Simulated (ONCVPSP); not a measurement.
**Transferability test, ONCV potential for actinium**

```json
{
 "Element": "actinium",
 "Generator": "ONCVPSP 4.0.1",
 "Type": "optimised norm-conserving Vanderbilt (ONCV)",
 "Functional": "PBE",
 "Relativity": "scalar-relativistic",
 "Frozen core": "[Rn]",
 "Valence charge": "3",
 "Reference configuration": "6d1 7s2",
 "Partial waves": "7s: rc 3.95 bohr, ncon 4, nbas 9, qcut 1.5 1/bohr, 2 projectors, debl 0.9 Ha; p scattering state at 0.09 Ha: rc 4.35 bohr, ncon 4, nbas 7, qcut 2.3 1/bohr, 1 projector; 6d: rc 3.35 bohr, ncon 4, nbas 8, qcut 3.2 1/bohr, local; f scattering state at 0.4 Ha: rc 3.45 bohr, ncon 4, nbas 7, qcut 3.4 1/bohr, 2 projectors, debl 3.7 Ha",
 "Local potential": "the d channel",
 "Core correction": "Teter function, fcfact 3.4, rcfact 1.75"
}
```

In the p channel the program set the typed energies aside and used 0.050 Ha. In the f channel the program set the typed energies aside and used 0.001, 3.701 Ha.

Energies are relative to the spin-unpolarised reference configuration 6d1 7s2; without spin polarisation the order of configurations can differ from experiment.

```tsv
valence configuration	charge	ΔE all-electron (eV)	error AE − PS (meV)
6d1 7s1	+1	6.260	-107
6d1.5 7s1.5	0	0.859	-5.7
```

Q: What are ΔE and the potential's error for 6d1 7s1.5?

A: ΔE = 2.538 eV all-electron; the error (AE − PS) is -24 meV.

Q: What are ΔE and the potential's error for 6d1 7s0?

A: ΔE = 17.508 eV all-electron; the error (AE − PS) is -503 meV.

Levels in the configuration 6d1 7s1.5:

| level | all-electron (eV) | pseudo (eV) |
| --- | --- | --- |
| 6d | -4.748 | -4.819 |
| 7s | -6.238 | -6.337 |

Note: no bound ghost flagged but for a GHOST(-) flag that falls on a real empty level of the atom; GHOST(+) flagged for p at 3.9 eV, s at 16.2 eV.

The ONCVPSP run behind this took 8.8 s of wall time on one thread (processor not recorded).
